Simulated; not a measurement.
The numbers below are computed, except where a source is named.
Ionisation ladder of gadolinium, from Gd44+ to Gd63+. Each ion is in the ground configuration listed by NIST, and IE = E(next ion) - E(this ion), with E = 0 for the bare nucleus. Level of theory: non-relativistic Kohn-Sham, LDA (Slater exchange, Perdew-Wang correlation), spin-unpolarised, spherical densities, point nucleus; relativity is left out, which matters for an element this heavy (a radial shooting solver on a logarithmic mesh with Libxc functionals).

species  configuration  E (hartree)  IE, Delta-SCF (eV)  IE, NIST (eV)    kind  error (eV)
Gd44+         [Ar] 3d2   -9173.8401              3515.2           3546  theory       -30.8
Gd45+         [Ar] 3d1   -9044.6576              3631.4           3660  theory       -28.6
Gd46+             [Ar]   -8911.2079              3943.2           3980  theory       -36.8
Gd47+     [Ne] 3s2 3p5   -8766.2983              4045.2           4080  theory       -34.8
Gd48+     [Ne] 3s2 3p4   -8617.6412              4147.7           4191  theory       -43.3
Gd49+     [Ne] 3s2 3p3   -8465.2174              4250.6           4294  theory       -43.4
Gd50+     [Ne] 3s2 3p2   -8309.0119              4353.7           4578  theory      -224.3
Gd51+     [Ne] 3s2 3p1   -8149.0155              4456.8           4693  theory      -236.2
Gd52+         [Ne] 3s2   -7985.2301              4665.1           4914  theory      -248.9
Gd53+         [Ne] 3s1   -7813.7910              4757.0           5025  theory      -268.0
Gd54+             [Ne]   -7638.9760             11200.4          11273  theory       -72.6
Gd55+     [He] 2s2 2p5   -7227.3687             11479.8          11552  theory       -72.2
Gd56+     [He] 2s2 2p4   -6805.4923             11760.9          11861  theory      -100.1
Gd57+     [He] 2s2 2p3   -6373.2874             12043.1          12147  theory      -103.9
Gd58+     [He] 2s2 2p2   -5930.7098             12325.9          13183  theory      -857.1
Gd59+     [He] 2s2 2p1   -5477.7406             12607.9          13521  theory      -913.1
Gd60+         [He] 2s2   -5014.4074             13002.2          13943  theory      -940.8
Gd61+         [He] 2s1   -4536.5871             13219.8        14224.6  theory     -1004.8
Gd62+             [He]   -4050.7698               54668        57783.9  theory     -3116.3
Gd63+              1s1   -2041.7708               55559        59065.5  theory     -3506.1

Reference values: NIST Atomic Spectra Database (exp. = measured, semi-emp. = semi-empirical, theory = theoretical value adopted there). The ionisation energy per charge of the ion left behind rises most, in proportion, at Gd62+ ([He]), from 213.22 to 867.74 eV. Relativity is left out here, which matters for elements this heavy. Spin polarisation and multiplet splitting are left out, so open shells lie too high by an amount that depends on their filling.

Beside tabulated values, note that spin-unpolarised runs miss the spin-polarisation part of the exchange energy of open shells.

Timing: 20 timed runs behind this needed 0.01 to 0.05 s of wall time each (median 0.03 s), on one thread (processor not recorded).
